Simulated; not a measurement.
Reactions of C$_{7}$H$_{16}$, SMILES `CCCC(C)(C)C`.

Gas-phase electronic energies from the program, PBE0-D4/def2-TZVP geometries. CBS: MP2 limit from def2 TZ/QZ plus the TZ coupled-cluster correction, frozen cores. This one scheme is used for every species. DFT in def2-TZVPP. Triplets are unrestricted, without spin–orbit coupling. def2 core potentials past Kr. For In, Sn outer-core shells are correlated without core-valence functions, which leaves a few kJ/mol of doubt a bond. Each species was taken in one conformer, which may not be the lowest.

```json
{"reaction": "`CCCC(C)(C)C` + `[CH3][In]([OH])[Cl]` → `CC[O][In]([CH3])[Cl]` + `CC(C)(C)C`", "CCSD(T)/CBS(def2) (kcal/mol)": "?"}
{"reaction": "`CCCC(C)(C)C` + `[F][AlH][NH][SiH3]` → `C[N]([SiH3])[AlH][F]` + `CCC(C)(C)C`", "CCSD(T)/CBS(def2) (kcal/mol)": "11.7"}
{"reaction": "`CCCC(C)(C)C` + `[AlH2][SH]` → `CCC[S][AlH2]` + `CC(C)C`", "CCSD(T)/CBS(def2) (kcal/mol)": "?"}
{"reaction": "`CCCC(C)(C)C` + `C=C1C=C1O` → `C=C1C=C1OC` + `CCCC(C)C`", "CCSD(T)/CBS(def2) (kcal/mol)": "?"}
{"reaction": "`CCCC(C)(C)C` + `BBC` → `BB(C)CC` + `CC(C)(C)C`", "CCSD(T)/CBS(def2) (kcal/mol)": "-9.7"}
{"reaction": "`CCCC(C)(C)C` + H₂ → `CCC(C)(C)C` + CH₄", "CCSD(T)/CBS(def2) (kcal/mol)": "-16.1"}
{"reaction": "`CCCC(C)(C)C` + `[NH2][Sn]([Cl])([Cl])[Cl]` → `CC(C)(C)[NH][Sn]([Cl])([Cl])[Cl]` + propane", "CCSD(T)/CBS(def2) (kcal/mol)": "2.1"}
{"reaction": "`CCCC(C)(C)C` + `CC#CCC` → `CC#CCCC` + `CCC(C)(C)C`", "CCSD(T)/CBS(def2) (kcal/mol)": "-0.3"}
{"reaction": "`CCCC(C)(C)C` → `CCC(C)(C)C` + `[CH2]` (triplet)", "CCSD(T)/CBS(def2) (kcal/mol)": "104.2"}
{"reaction": "`CCCC(C)(C)C` + `NC=O` → `CCCC(N)=O` + `CC(C)C`", "CCSD(T)/CBS(def2) (kcal/mol)": "-4.4"}
```

Problem. Fill in the missing values. (An estimate is asked.)

Solution. The program gave: `CCCC(C)(C)C` + `[CH3][In]([OH])[Cl]` → `CC[O][In]([CH3])[Cl]` + `CC(C)(C)C`: +8.0 kcal/mol; `CCCC(C)(C)C` + `[AlH2][SH]` → `CCC[S][AlH2]` + `CC(C)C`: +4.7 kcal/mol; `CCCC(C)(C)C` + `C=C1C=C1O` → `C=C1C=C1OC` + `CCCC(C)C`: +12.4 kcal/mol.

Largest T1 diagnostic: 0.016, for `NC=O`.

Wall times of runs on species here (2 to 23 atoms): PBE0-D4/def2-TZVPP single point (25 runs), 0.05 to 15 s each on 2 to 6 threads, plus one NVIDIA H100 GPU for 8 of the runs; PBE0-D4/def2-TZVP vibrational analysis (15 runs), 0.15 s to 8.9 min each on 2 to 4 threads, plus one NVIDIA H100 GPU for 2 of the runs. They ran on various AMD EPYC, Arm Neoverse and Intel Xeon processors (where recorded). Some hosts and some GPUs were shared, and the program was a development build.
